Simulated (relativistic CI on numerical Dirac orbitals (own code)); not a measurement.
## Pa4+: O4,5 absorption edge

Computed with this model: Dirac-Coulomb-Breit CI, KLI orbitals optimised for each configuration, a model potential for QED, valence Slater integrals scaled by 0.7, multiplet model of core-to-valence dipole absorption; configurations [Rn] 5f → [Xe] 4f14 5d9 5f2 6s2 6p6; 300 K; Lorentzian 0.6 eV and Gaussian 0.3 eV FWHM. Energies are those of the free ion, without screening or charge transfer. The branching ratio is the share of the lower-energy edge in the whole absorption, uncertain by about 0.02 where the edges overlap. S is read from ⟨S²⟩ = S(S + 1).

Field parameters in Wybourne normalisation; cubic f-shell fields have B⁴₄ = √(5/14) B⁴₀ and B⁶₄ = −√(7/2) B⁶₀. The field is a parameter set, without covalency.

free ion: ground-state S = 0.50, centroid 108.82 eV. Peaks (eV, height): 96.0 (6), 96.9 (9), 107.2 (88), 110.9 (70), 111.8 (100).

D3d, B20 = 8550, B40 = 1300, B43 = 4690, B60 = 340, B63 = 590, B66 = -1020 cm⁻¹: ground-state S = 0.50, centroid 108.86 eV. Peaks (eV, height): 95.9 (9), 97.0 (9), 107.4 (100), 110.9 (98), 111.9 (99).

D4h, B20 = -4980, B40 = -1080, B44 = -2000, B60 = -210, B64 = 3320 cm⁻¹: ground-state S = 0.50, centroid 108.83 eV. Peaks (eV, height): 96.0 (8), 97.0 (9), 107.3 (99), 110.9 (87), 111.9 (100).

Oh, B40 = -9310, B60 = 2200 cm⁻¹: ground-state S = 0.50, centroid 108.83 eV. Peaks (eV, height): 95.9 (7), 96.9 (9), 107.3 (100), 110.9 (85), 111.8 (93).

D3d, B20 = -4130, B40 = -3180, B43 = 3320, B60 = -1480, B63 = 2380, B66 = -540 cm⁻¹: ground-state S = 0.50, centroid 108.84 eV. Peaks (eV, height): 95.8 (8), 97.0 (9), 107.3 (100), 111.0 (91), 111.9 (97).

Strongest unbroadened transitions for D3d, B20 = 8550, B40 = 1300, B43 = 4690, B60 = 340, B63 = 590, B66 = -1020 cm⁻¹:

```
Energy (eV)  Relative strength
      95.71                2.1
      95.79                1.7
      96.18                3.6
      96.84                1.8
      97.04                1.6
      97.15                3.4
     107.31               90.0
     107.53               25.4
     107.67                7.3
     109.31                1.6
     110.91              100.0
     111.31                5.1
     111.62                2.1
     111.91               76.5
     111.96                1.8
     112.09               14.3
     112.21               15.5
     112.35                2.1
```
